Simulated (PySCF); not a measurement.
# Finite-field polarisability of Si²⁺ (silicon, charge +2)

[Ne] 3s2, closed-shell 1S. All numbers are calculated (PySCF 2.14, no relativity, point nucleus, in aug-cc-pV(T+d)Z with one added diffuse shell each of s, p, d, f type (7s6p5d3f, 71 functions)). Frozen: [Ne]. Energy changes in a uniform field (μhartree):

```csv
axis,F (au),HF,MP2,CCSD,CCSD(T)
x,0.004,-100.234,-97.428,-96.230,-96.230
x,0.008,-400.956,-389.733,-384.942,-384.942
```

(1) Derive α along x at CCSD(T) from the two fields.

(2) And the mean polarisability at each level?

The same two fields give the second hyperpolarisability, to two digits from the fit; its basis error is larger: HF 150, MP2 160, CCSD 180, CCSD(T) 180 au.

Answers

(1) With ΔE = −αF²/2 − γF⁴/24, α = −(16 ΔE(F) − ΔE(2F))/(6F²) = 12.03 bohr³.

(2) HF 12.53, MP2 12.18, CCSD 12.03, CCSD(T) 12.03 bohr³.
